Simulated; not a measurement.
Reaction (cleavage of the Si–Si bond): `F[SiH2][Si](F)(Cl)Cl` + `CC(=O)O` → `CC(=O)O[Si](F)(Cl)Cl` + `F[SiH3]`

Calculated with an electronic-structure code (gas phase, PBE0-D4/def2-TZVP geometries, no zero-point term in ΔE). CCSD(T)/CBS adds triple-zeta CCSD(T) − MP2 to the extrapolated MP2 energy (def2 sets, frozen cores). This one scheme is used for every species. Functionals use def2-TZVPP. One conformer a species, not always the lowest.

`F[SiH2][Si](F)(Cl)Cl`:

Cartesian coordinates in Å:
```
F 1.622 1.345 0.823
Si 1.132 -0.138 0.477
Si -1.020 0.006 -0.440
F -1.535 -1.455 -0.795
Cl -2.341 0.820 0.876
Cl -1.030 1.094 -2.159
H 2.068 -0.734 -0.507
H 1.104 -0.937 1.726
```

`CC(=O)O`:

```xyz
8

C    -0.233    0.881   -0.302
C     0.336   -0.476   -0.036
O     1.261   -0.978   -0.612
O    -0.322   -1.103    0.957
H    -1.287    0.793   -0.570
H    -0.179    1.488    0.604
H     0.320    1.358   -1.106
H     0.103   -1.965    1.066
```

`CC(=O)O[Si](F)(Cl)Cl`:

Cartesian coordinates in Å:
```
C 0.116 -1.387 1.441
C -0.257 -0.132 0.729
O -0.889 0.779 1.173
O 0.221 -0.120 -0.550
Si -0.002 1.149 -1.573
F -1.535 1.403 -1.811
Cl 0.869 2.832 -0.901
Cl 0.824 0.576 -3.319
H -0.297 -1.378 2.446
H -0.255 -2.249 0.884
H 1.204 -1.473 1.480
```

`F[SiH3]`:

Cartesian coordinates in Å:
```
F 1.065 -0.265 1.108
Si -0.028 0.007 -0.029
H -1.369 -0.270 0.537
H 0.253 -0.896 -1.170
H 0.078 1.424 -0.447
```

```
               species  ωB97M-V energy (Eh)
`F[SiH2][Si](F)(Cl)Cl`          -1700.52036
             `CC(=O)O`           -229.10750
`CC(=O)O[Si](F)(Cl)Cl`          -1538.48107
             `F[SiH3]`           -391.18654
```

Question: Work out ΔE.

Answer: ΔE = (-1538.48107) + (-391.18654) − (-1700.52036) − (-229.10750) = -0.03975 Eh = -104.4 kJ/mol. CCSD(T)/CBS gives -103.5 kJ/mol.

Largest T1 diagnostic among the species: 0.015.

In def2-TZVPP, CCSD(T) changes the Hartree–Fock value by +12.3 kJ/mol (the triples alone add +1.6 kJ/mol) and MP2 changes it by +6.6 kJ/mol. From PBE to PBE0 (25 % exact exchange), in def2-TZVPP and without D4, ΔE moves by −11.1 kJ/mol. Leaving LDA and LC-ωPBE aside and taking each functional with its dispersion term where it has one, the values, not all of them listed here, spread over 34.9 kJ/mol, from BHLYP-D4 to PBE-D4. LDA lies −9.2 kJ/mol from PBE without D4.

Wall-clock times of runs on species here (5 to 11 atoms): PBE-D4/def2-TZVPP single point (4 runs), 0.65 to 6.5 s each on 2 to 4 threads, plus one NVIDIA H100 GPU for one of the runs; B97M-V/def2-TZVPP single point (4 runs), 2.8 to 7.5 s each on 2 to 4 threads, plus one NVIDIA H100 GPU for one of the runs; wB97M-V/def2-TZVPP single point (4 runs), 2.7 to 12 s each on 2 to 4 threads, plus one NVIDIA H100 GPU for one of the runs; PBE0-D4/def2-TZVP vibrational analysis (4 runs), 7.5 s to 2.8 min each on 2 to 4 threads, plus one NVIDIA H100 GPU for one of the runs. The processor was AMD EPYC 7B13 (where recorded). Some hosts and some GPUs were shared with other jobs. The program was a development build.
